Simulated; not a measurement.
A nudged elastic band was laid between two geometries of CH7NSi2 (11 atoms, charge 0, multiplicity 1).

Level of theory: UKS B3LYP-D4/def2-SVP.

| Item | Value |
| --- | --- |
| movable images | 5 |
| climbing image | yes |
| spring | 5.0 eV/Å² |
| optimiser | quadratic models (default) |
| start path | through a guess of the saddle point |
| force threshold | 0.03 eV/Å |
| iteration limit | 60 |
| end points | relaxed |

Initial state:

```xyz
11
Properties=species:S:1:pos:R:3
C -0.624 1.436 -0.340
N -0.085 0.127 -0.038
Si 0.187 -0.925 1.335
Si 0.743 -1.196 -0.832
H -1.010 1.477 -1.372
H -1.461 1.684 0.334
H 0.134 2.235 -0.237
H -1.020 -1.513 1.992
H 1.135 -0.460 2.393
H -0.039 -1.990 -1.827
H 2.106 -0.932 -1.388
```

Final state:

```xyz
11
Properties=species:S:1:pos:R:3
C -0.618 1.190 -0.076
N -0.531 -0.253 0.185
Si 0.464 -1.038 1.784
Si 0.844 -1.332 -0.500
H -1.027 1.393 -1.080
H -1.252 1.684 0.678
H 0.388 1.627 -0.014
H -1.451 -0.689 0.109
H 1.442 0.140 1.695
H 0.179 -2.355 -1.366
H 1.627 -0.424 -1.394
```

(1) What changes between the two ends?

(2) Give the energies along the band, and the barrier.

(3) What is the geometry of the highest image?

(4) What are the harmonic wavenumbers there?

## Answers

(1) Bonds broken: Si3–H8. Bonds formed: N2–H8.

(2) It converged. The highest image is number 3 of 0 to 6, 2.29 eV above the first end and 1.93 eV above the last; the last end lies 0.35 eV above the first. A vibrational analysis at the climbing image gives one clearly imaginary mode, 1244i cm⁻¹: a first-order saddle point. The orbitals stay closed-shell, which can raise the energy where a bond breaks towards radicals; this wasn't checked here.

| image | path coordinate (Å) | energy (eV) | Si3–H8 (Å) | N2–H8 (Å) |
| --- | --- | --- | --- | --- |
| 0 | 0.00 | 0.00 | 1.49 | 2.77 |
| 1 | 0.71 | 0.15 | 1.48 | 2.66 |
| 2 | 1.42 | 1.11 | 1.46 | 2.17 |
| 3 | 2.14 | 2.29 | 1.57 | 1.56 |
| 4 | 2.68 | 1.22 | 1.98 | 1.06 |
| 5 | 3.22 | 0.56 | 2.34 | 1.01 |
| 6 | 3.76 | 0.35 | 2.57 | 1.02 |

(3) 
```xyz
11
Properties=species:S:1:pos:R:3:forces:R:3
C -0.644 1.262 -0.209 0.01 0.00 0.00
N -0.601 -0.188 -0.214 0.00 -0.01 0.00
Si 0.341 -1.238 1.546 -0.01 0.00 -0.02
Si 0.666 -1.229 -0.754 -0.01 0.00 0.01
H -1.068 1.607 -1.170 0.00 0.00 0.00
H -1.311 1.629 0.589 0.00 0.00 0.00
H 0.340 1.751 -0.074 0.00 0.00 0.00
H -1.083 -0.699 1.178 0.01 0.00 0.00
H 1.236 -0.084 1.967 0.00 0.00 0.00
H 0.275 -2.334 -1.665 0.00 0.00 0.00
H 1.914 -0.533 -1.173 0.00 0.00 0.00
```

(4) 1244i, 181, 197, 203, 317, 414, 450, 597, 602, 672, 678, 722, 941, 954, 1098, 1144, 1195, 1428, 1454, 1478, 1915, 2047, 2225, 2251, 2975, 3048, 3074 cm⁻¹.

Time of the run: 4 min on 2 threads of Arm Neoverse V1 (shared host), peak memory 0.28 GiB.
